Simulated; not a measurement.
Reactions of CH$_{5}$BIIn (`B[CH]([InH2])I`).

Isolated molecules relaxed with PBE0-D4/def2-TZVP; ΔE leaves out vibrations. CBS: MP2 limit from def2 TZ/QZ plus the TZ coupled-cluster correction, frozen cores. This one scheme is used for every species, atoms too. For atomizations the MP2-based limit and the directly extrapolated one differ by several kJ/mol either way, and by 10 to 25 for some Ge, Se and Sn compounds, so smaller differences from it don't rank the levels. Double bonds are as drawn, so ΔE can hold a change between cis and trans. DFT in def2-TZVPP. No spin–orbit coupling; open shells (•) take unrestricted orbitals. Spin–orbit coupling would lower the free atoms: a little for B, C; strongly for I, In. Elements past krypton have def2 core potentials. For I, In, Te outer-core shells are correlated without core-valence functions, so the limit isn't a true one: a few kJ/mol of doubt a bond, and 10 to 20 or more in all where bonds break to atoms. Each species was taken in one conformer, which may not be the lowest. Close contacts that the SMILES don't draw, and that count in the energies: I···B 2.51 Å in `B[CH]([InH2])I`; I···B 2.50 Å in `BCI`; I···B 2.47 Å in `BC(Cl)I`.

```csv
reaction,CCSD(T)/def2-SVP (kcal/mol),MP2/CBS(def2) (kcal/mol),PBE-D4 (kcal/mol),CCSD(T)/CBS(def2) (kcal/mol)
`B[CH]([InH2])I` → B• + C• + 5 H• + I• + In•,574.9,620.4,618.2,615.1
`B[CH]([InH2])I` + `CC=N` → `C/C=[N]\[InH2]` + `BCI`,-3.5,-1.2,-4.5,-1.5
`B[CH]([InH2])I` + HCl → `BC(Cl)I` + `[InH3]`,16.5,21.0,12.9,20.0
`B[CH]([InH2])I` + CH₃NH₂ → `C[NH][InH2]` + `BCI`,-7.6,-4.6,-7.1,-5.1
`B[CH]([InH2])I` + `B[TeH]` → `[InH2][BH][TeH]` + `BCI`,-2.4,0.1,-4.2,-1.0
`B[CH]([InH2])I` + `C=CC=N` → `C=C/C=[N]\[InH2]` + `BCI`,-6.4,-4.4,-7.7,-4.5
`B[CH]([InH2])I` + `CCNC` → `CC[N](C)[InH2]` + `BCI`,-7.2,-5.7,-6.9,-5.7
`B[CH]([InH2])I` + H₂ → `BCI` + `[InH3]`,-7.9,0.6,-5.6,-2.3
`B[CH]([InH2])I` + H–F → `[F][InH2]` + `BCI`,-21.4,-15.5,-21.0,-17.2
```

Largest T1 diagnostic: 0.017, for `C/C=[N]\[InH2]`.

Wall-clock times of runs on species here (2 to 15 atoms): PBE-D4/def2-TZVPP single point (18 runs), 0.1 to 3.2 s each; PBE0-D4/def2-TZVPP single point (18 runs), 0.05 to 4.1 s each; CCSD(T)/def2-SVP single point (18 runs), 0.1 to 11 s each; PBE0-D4/def2-TZVP relaxation (18 runs), 0.15 s to 1.7 min each; CCSD(T)/def2-TZVPP single point (18 runs), 0.1 s to 6.5 min each; PBE0-D4/def2-TZVP vibrational analysis (18 runs), 0.15 s to 3.1 min each. They ran on 2 to 8 threads of various AMD EPYC, Arm Neoverse and Intel Xeon processors (where recorded). Some hosts were shared with other jobs. The program was a development build.
